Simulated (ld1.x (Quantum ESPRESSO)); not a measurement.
**Pseudopotential generation for Dy (Z = 66): TM, PBE, scalar-relativistic.**

The input file (ld1.x (Quantum ESPRESSO) 7.5):

```
&input
   title='Dy', zed=66., rel=1, dft='PBE', iswitch=3,
   config='[Xe] 4f10 5d0 6s0 6p0',
   nld=4, rlderiv=3.55, eminld=-7.0, emaxld=5.0, deld=0.02
 /
 &inputp
   pseudotype=2, tm=.true., lloc=-1, rcloc=1.80,
   nlcc=.false.,
   file_pseudopw='Dy.UPF', file_wfcaegen='ae.wfc', file_wfcncgen='nc.wfc', file_beta='beta', file_chi='chi'
 /
4
5S  1  0   2.00   0.00  1.20  1.20  0.0
5P  2  1   6.00   0.00  2.05  2.05  0.0
5D  3  2   0.00   0.00  3.25  3.25  0.0
4F  4  3  10.00   0.00  0.75  0.75  0.0
 &test
   configts(1)='4f10 5s2 5p6 5d0 6s0 6p0'
 /
```

Command:

```bash
ld1.x < Dy.in > Dy.out
```

Resulting log (shortened: banner, matrices, multipoles, cross overlaps and the repeated all-electron block are left out):

```
Program LD1 v.7.5
     --------------------------- All-electron run ----------------------------

     Dy
     scalar relativistic calculation

     atomic number is 66.00
     dft =PBE   lsd =0 sic =0 latt =0  beta=0.20 tr2=1.0E-14
     Exchange-correlation= PBE
                           (   1   4   3   4   0   0   0)
     mesh =1265 r(mesh) = 100.51885 a.u. xmin = -7.00 dx = 0.01250
     1 Ry =  13.60569312 eV, c = 137.03599908

     n l     nl                  e(Ry)          e(Ha)          e(eV)
     1 0     1S 1( 2.00)     -3945.1807     -1972.5903    -53676.9174
     2 0     2S 1( 2.00)      -657.8147      -328.9073     -8950.0246
     2 1     2P 1( 6.00)      -583.7375      -291.8687     -7942.1529
     3 0     3S 1( 2.00)      -147.2146       -73.6073     -2002.9567
     3 1     3P 1( 6.00)      -124.4781       -62.2391     -1693.6115
     4 0     4S 1( 2.00)       -29.9382       -14.9691      -407.3294
     4 1     4P 1( 6.00)       -22.4559       -11.2280      -305.5286
     3 2     3D 1(10.00)       -95.2628       -47.6314     -1296.1158
     5 0     5S 1( 2.00)        -4.6329        -2.3164       -63.0338
     5 1     5P 1( 6.00)        -2.8951        -1.4475       -39.3892
     4 2     4D 1(10.00)       -12.2715        -6.1357      -166.9617
     4 3     4F 1(10.00)        -1.2551        -0.6275       -17.0759
     5 2     5D 1( 0.00)        -0.9965        -0.4982       -13.5578
     6 0     6S 1( 0.00)        -1.0669        -0.5334       -14.5157
     6 1     6P 1( 0.00)        -0.7450        -0.3725       -10.1367

     final scf error:  3.6E-15 reached in  31 iterations

     Etot =  -24313.202567 Ry,  -12156.601283 Ha, -330797.972961 eV

     Ekin =   26233.401952 Ry,   13116.700976 Ha,  356923.616526 eV
     Encl =  -59437.043788 Ry,  -29718.521894 Ha, -808682.177915 eV
     Eh   =    9415.858249 Ry,    4707.929124 Ha,  128109.277822 eV
     Exc  =    -525.418979 Ry,    -262.709490 Ha,   -7148.689394 eV

     normalization and overlap integrals

     s(1S/1S) =  1.000000  <r> =   0.0211  <r2> =    0.0006  r(max) =   0.0134
     s(2S/2S) =  1.000000  <r> =   0.0898  <r2> =    0.0095  r(max) =   0.0760
     s(2P/2P) =  1.000000  <r> =   0.0795  <r2> =    0.0077  r(max) =   0.0614
     s(3S/3S) =  1.000000  <r> =   0.2345  <r2> =    0.0628  r(max) =   0.2145
     s(3P/3P) =  1.000000  <r> =   0.2334  <r2> =    0.0631  r(max) =   0.2118
     s(4S/4S) =  1.000000  <r> =   0.5299  <r2> =    0.3170  r(max) =   0.4955
     s(4P/4P) =  1.000000  <r> =   0.5617  <r2> =    0.3589  r(max) =   0.5145
     s(3D/3D) =  1.000000  <r> =   0.2121  <r2> =    0.0528  r(max) =   0.1734
     s(5S/5S) =  1.000000  <r> =   1.2998  <r2> =    1.9023  r(max) =   1.1593
     s(5P/5P) =  1.000000  <r> =   1.5346  <r2> =    2.6769  r(max) =   1.3302
     s(4D/4D) =  1.000000  <r> =   0.6099  <r2> =    0.4320  r(max) =   0.5341
     s(4F/4F) =  1.000000  <r> =   0.8670  <r2> =    1.0226  r(max) =   0.5408
     s(5D/5D) =  1.000000  <r> =   2.4694  <r2> =    7.1589  r(max) =   1.9355
     s(6S/6S) =  1.000000  <r> =   3.3823  <r2> =   12.7777  r(max) =   3.0354
     s(6P/6P) =  1.000000  <r> =   4.1621  <r2> =   19.4002  r(max) =   3.7541

     ------------------------ End of All-electron run ------------------------

     --------------------- Generating NC pseudopotential ---------------------

      Generating local potential from pseudized AE potential:
      Matching radius rcloc =   1.8000

      Local pseudo, rcloc= 1.796 Estimated cut-off energy=     7.40 Ry

      Wfc   5S  rcut= 1.204  Using Troullier-Martins method

      Wfc   5P  rcut= 2.035  Using Troullier-Martins method

      Wfc   5D  rcut= 3.272  Using Troullier-Martins method

      Wfc   4F  rcut= 0.749  Using Troullier-Martins method

     ------------------- End of pseudopotential generation -------------------

     Computing logarithmic derivative in   3.54882
     Computing logarithmic derivative in   3.54882
     Computing the partial wave expansion
     R is outside the sphere for l=    0 j= 0.00
     R is outside the sphere for l=    1 j= 0.00
     R is outside the sphere for l=    2 j= 0.00
     R is outside the sphere for l=    3 j= 0.00

     ---------------------- Testing the pseudopotential ----------------------

     Dy
     scalar relativistic calculation

     atomic number is 66.00   valence charge is 20.00
     dft =PBE   lsd =0 sic =0 latt =0  beta=0.20 tr2=1.0E-14
     mesh =1265 r(mesh) = 100.51885 xmin = -7.00 dx = 0.01250

     n l     nl             e AE (Ry)        e PS (Ry)    De AE-PS (Ry)
     4 3     4F   1(10.00)       -1.25505       -1.25449       -0.00056
     1 0     5S   1( 2.00)       -4.63290       -4.63295        0.00005
     2 1     5P   1( 6.00)       -2.89505       -2.89506        0.00000
     3 2     5D   1( 0.00)       -0.99648       -0.99648        0.00000
     2 0     6S   1( 0.00)       -1.06688       -1.06325       -0.00363
     3 1     6P   1( 0.00)       -0.74504       -0.74826        0.00323

     eps = 5.3E-15  iter = 10

     Etot =  -24313.202567 Ry,  -12156.601283 Ha, -330797.972961 eV
     Etotps =  -292.466991 Ry,    -146.233495 Ha,   -3979.216124 eV

     Ekin =     409.650809 Ry,     204.825405 Ha,    5573.583201 eV
     Encl =    -650.136997 Ry,    -325.068499 Ha,   -8845.564472 eV
     Ehrt =     262.131198 Ry,     131.065599 Ha,    3566.476640 eV
     Ecxc =     -29.119874 Ry,     -14.559937 Ha,    -396.196065 eV
     Epseu=    -284.992127 Ry,    -142.496064 Ha,   -3877.515428 eV

     ---------------------- End of pseudopotential test ----------------------
```

Generation and configuration tests took about 1.9 s on one core of a shared server CPU.

Transferability test of the new file with ld1.x, input:

```
&input
   title='Dy', zed=66., rel=1, dft='PBE', iswitch=2,
   config='[Xe] 4f10 5d0 6s0 6p0'
 /
 &test
   file_pseudo='Dy.UPF', nconf=8,
   configts(1)='4f10 5s2 5p6 5d0 6s0 6p0',
   configts(2)='4f10 5s2 5p6 5d0 6s2 6p0',
   configts(3)='4f10 5s2 5p6 5d0 6s1 6p0',
   configts(4)='4f9 5s2 5p6 5d0 6s0 6p0',
   configts(5)='4f8 5s2 5p6 5d0 6s0 6p0',
   configts(6)='4f11 5s2 5p6 5d0 6s0 6p0',
   configts(7)='4f9 5s2 5p6 5d1 6s2 6p0',
   configts(8)='4f10 5s2 5p6 5d0 6s0 6p1'
 /
```

```bash
ld1.x < Dy.test.in > Dy.test.out
```

Pseudopotential blocks of its output, shortened (energy terms left out):

```
     ---------------------- Testing the pseudopotential ----------------------

     n l     nl             e AE (Ry)        e PS (Ry)    De AE-PS (Ry)
     4 3     4F   1(10.00)       -1.25505       -1.25449       -0.00056
     1 0     5S   1( 2.00)       -4.63290       -4.63295        0.00005
     2 1     5P   1( 6.00)       -2.89505       -2.89506        0.00000
     3 2     5D   1( 0.00)       -0.99648       -0.99648        0.00000
     2 0     6S   1( 0.00)       -1.06688       -1.06325       -0.00363
     3 1     6P   1( 0.00)       -0.74504       -0.74826        0.00323

     eps = 2.3E-15  iter =  9

     Etot =  -24313.202567 Ry,  -12156.601283 Ha, -330797.972961 eV
     Etotps =  -292.466991 Ry,    -146.233495 Ha,   -3979.216123 eV

     ---------------------- End of pseudopotential test ----------------------

          ---------------------- Testing the pseudopotential ----------------------

     n l     nl             e AE (Ry)        e PS (Ry)    De AE-PS (Ry)
     4 3     4F   1(10.00)       -0.22844       -0.23276        0.00432
     1 0     5S   1( 2.00)       -3.59539       -3.59756        0.00216
     2 1     5P   1( 6.00)       -1.86308       -1.86541        0.00232
     3 2     5D   1( 0.00)       -0.08603       -0.08734        0.00131
     2 0     6S   1( 2.00)       -0.27532       -0.27461       -0.00072
     3 1     6P   1( 0.00)       -0.08520       -0.08653        0.00133

     eps = 7.4E-15  iter = 20

     Etot =  -24314.518395 Ry,  -12157.259197 Ha, -330815.875713 eV
     Etotps =  -293.779504 Ry,    -146.889752 Ha,   -3997.073774 eV
     dEtot_ae =      -1.315828 Ry
     dEtot_ps =      -1.312513 Ry,   Delta E=      -0.003315 Ry

     ---------------------- End of pseudopotential test ----------------------

          ---------------------- Testing the pseudopotential ----------------------

     n l     nl             e AE (Ry)        e PS (Ry)    De AE-PS (Ry)
     4 3     4F   1(10.00)       -0.70108       -0.70353        0.00245
     1 0     5S   1( 2.00)       -4.07295       -4.07432        0.00138
     2 1     5P   1( 6.00)       -2.33947       -2.34088        0.00142
     3 2     5D   1( 0.00)       -0.50446       -0.50544        0.00098
     2 0     6S   1( 1.00)       -0.65008       -0.64827       -0.00181
     3 1     6P   1( 0.00)       -0.39881       -0.40103        0.00222

     eps = 5.7E-15  iter = 16

     Etot =  -24314.060091 Ry,  -12157.030046 Ha, -330809.640177 eV
     Etotps =  -293.322216 Ry,    -146.661108 Ha,   -3990.852060 eV
     dEtot_ae =      -0.857525 Ry
     dEtot_ps =      -0.855226 Ry,   Delta E=      -0.002299 Ry

     ---------------------- End of pseudopotential test ----------------------

          ---------------------- Testing the pseudopotential ----------------------

     n l     nl             e AE (Ry)        e PS (Ry)    De AE-PS (Ry)
     4 3     4F   1( 9.00)       -2.54933       -2.57316        0.02383  !
     1 0     5S   1( 2.00)       -5.75513       -5.74527       -0.00986  !
     2 1     5P   1( 6.00)       -3.94152       -3.93859       -0.00293
     3 2     5D   1( 0.00)       -1.82714       -1.81316       -0.01399  !
     2 0     6S   1( 0.00)       -1.69822       -1.69018       -0.00804  !
     3 1     6P   1( 0.00)       -1.28231       -1.29179        0.00948  !

     eps = 9.5E-15  iter = 21

     Etot =  -24311.316641 Ry,  -12155.658320 Ha, -330772.313629 eV
     Etotps =  -290.573474 Ry,    -145.286737 Ha,   -3953.453513 eV
     dEtot_ae =       1.885926 Ry
     dEtot_ps =       1.893517 Ry,   Delta E=      -0.007591 Ry

     ---------------------- End of pseudopotential test ----------------------

          ---------------------- Testing the pseudopotential ----------------------

     n l     nl             e AE (Ry)        e PS (Ry)    De AE-PS (Ry)
     4 3     4F   1( 8.00)       -4.04409       -4.10255        0.05846  !
     1 0     5S   1( 2.00)       -6.99705       -6.97519       -0.02185  !
     2 1     5P   1( 6.00)       -5.09706       -5.09440       -0.00267
     3 2     5D   1( 0.00)       -2.77775       -2.73858       -0.03917  !
     2 0     6S   1( 0.00)       -2.40958       -2.39566       -0.01393  !
     3 1     6P   1( 0.00)       -1.90713       -1.93203        0.02490  !

     eps = 3.2E-15  iter = 23

     Etot =  -24308.031681 Ry,  -12154.015840 Ha, -330727.619471 eV
     Etotps =  -287.250890 Ry,    -143.625445 Ha,   -3908.247464 eV
     dEtot_ae =       5.170886 Ry
     dEtot_ps =       5.216100 Ry,   Delta E=      -0.045214 Ry

     ---------------------- End of pseudopotential test ----------------------

          ---------------------- Testing the pseudopotential ----------------------

     n l     nl             e AE (Ry)        e PS (Ry)    De AE-PS (Ry)
     4 3     4F   1(11.00)       -0.26899       -0.26624       -0.00275
     1 0     5S   1( 2.00)       -3.72359       -3.73686        0.01327  !
     2 1     5P   1( 6.00)       -2.03658       -2.04582        0.00924  !
     3 2     5D   1( 0.00)       -0.35090       -0.35758        0.00669  !
     2 0     6S   1( 0.00)       -0.54955       -0.55069        0.00114
     3 1     6P   1( 0.00)       -0.33038       -0.33439        0.00401

     eps = 6.8E-15  iter = 20

     Etot =  -24313.929646 Ry,  -12156.964823 Ha, -330807.865371 eV
     Etotps =  -293.188001 Ry,    -146.594001 Ha,   -3989.025970 eV
     dEtot_ae =      -0.727079 Ry
     dEtot_ps =      -0.721010 Ry,   Delta E=      -0.006068 Ry

     ---------------------- End of pseudopotential test ----------------------

          ---------------------- Testing the pseudopotential ----------------------

     n l     nl             e AE (Ry)        e PS (Ry)    De AE-PS (Ry)
     4 3     4F   1( 9.00)       -0.67532       -0.71683        0.04151  !
     1 0     5S   1( 2.00)       -3.88282       -3.88256       -0.00027
     2 1     5P   1( 6.00)       -2.09553       -2.10127        0.00574  !
     3 2     5D   1( 1.00)       -0.16991       -0.16722       -0.00269
     2 0     6S   1( 2.00)       -0.31344       -0.31309       -0.00035
     3 1     6P   1( 0.00)       -0.09788       -0.10101        0.00312

     eps = 8.3E-15  iter = 24

     Etot =  -24314.196753 Ry,  -12157.098376 Ha, -330811.499548 eV
     Etotps =  -293.439866 Ry,    -146.719933 Ha,   -3992.452772 eV
     dEtot_ae =      -0.994186 Ry
     dEtot_ps =      -0.972876 Ry,   Delta E=      -0.021310 Ry

     ---------------------- End of pseudopotential test ----------------------

          ---------------------- Testing the pseudopotential ----------------------

     n l     nl             e AE (Ry)        e PS (Ry)    De AE-PS (Ry)
     4 3     4F   1(10.00)       -0.80020       -0.79744       -0.00276
     1 0     5S   1( 2.00)       -4.17548       -4.17277       -0.00272
     2 1     5P   1( 6.00)       -2.43991       -2.43743       -0.00248
     3 2     5D   1( 0.00)       -0.58012       -0.57852       -0.00160
     2 0     6S   1( 0.00)       -0.70716       -0.70333       -0.00383
     3 1     6P   1( 1.00)       -0.45169       -0.45241        0.00072

     eps = 9.2E-15  iter = 18

     Etot =  -24313.806579 Ry,  -12156.903289 Ha, -330806.190960 eV
     Etotps =  -293.072910 Ry,    -146.536455 Ha,   -3987.460081 eV
     dEtot_ae =      -0.604012 Ry
     dEtot_ps =      -0.605920 Ry,   Delta E=       0.001908 Ry

     ---------------------- End of pseudopotential test ----------------------
```
